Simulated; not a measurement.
`C=[C](C)[AlH2]` + `B1CN1` → `CN1BC1` + `C=[CH][AlH2]`  (substitution at a C–C bond)

Computed with an electronic-structure code on PBE0-D4/def2-TZVP structures; ΔE is electronic, products minus reactants. CCSD(T)/CBS is the MP2 limit (def2-TZVPP, def2-QZVPP) plus CCSD(T) − MP2 in def2-TZVPP, frozen cores. This one scheme is used for every species.

| species | CCSD(T)/CBS(def2) energy (Eh) |
| --- | --- |
| `C=[C](C)[AlH2]` | -360.34570 |
| `B1CN1` | -119.91915 |
| `CN1BC1` | -159.17491 |
| `C=[CH][AlH2]` | -321.08307 |

(1) Work out ΔE.

(2) What do rigid-rotor, harmonic-oscillator terms from PBE0-D4/def2-TZVP frequencies (298.15 K, 1 bar) make of the CCSD(T)/CBS value? (Best estimate.)

Largest T1 diagnostic among the species: 0.013.

Results:

(1) ΔE = (-159.17491) + (-321.08307) − (-360.34570) − (-119.91915) = 0.00687 Eh = +0.19 eV.

(2) The program gave: ΔZPE = +0.02 eV, ΔH = +0.20 eV, ΔS = -1 J/(mol·K), ΔG = +0.21 eV.

Leaving LDA and LC-ωPBE aside and taking each functional with its dispersion term where it has one, the values, not all of them listed here, spread over 0.05 eV, from BLYP-D4 to ωB97M-V. LDA lies +0.04 eV from PBE without D4. At CCSD(T), def2-SVP lies −0.07 eV from the extrapolated value and def2-TZVPP −0.01 eV. In def2-TZVPP, CCSD(T) changes the Hartree–Fock value by +0.06 eV (the triples alone add +0.01 eV) and MP2 changes it by +0.08 eV.

Wall-clock times of runs on species here (7 to 11 atoms): LC-wPBE/def2-TZVPP single point (3 runs), 1 to 2.9 s each; PBE0-D4/def2-TZVPP single point (4 runs), 1.1 to 3.2 s each; MP2/def2-QZVPP single point (3 runs), 19 to 23 s each; CCSD(T)/def2-QZVPP single point, 8.6 min. They ran on 2 threads of Arm Neoverse V2 or Intel Xeon Platinum 8581C (where recorded). Some hosts were shared with other jobs. The program was a development build.
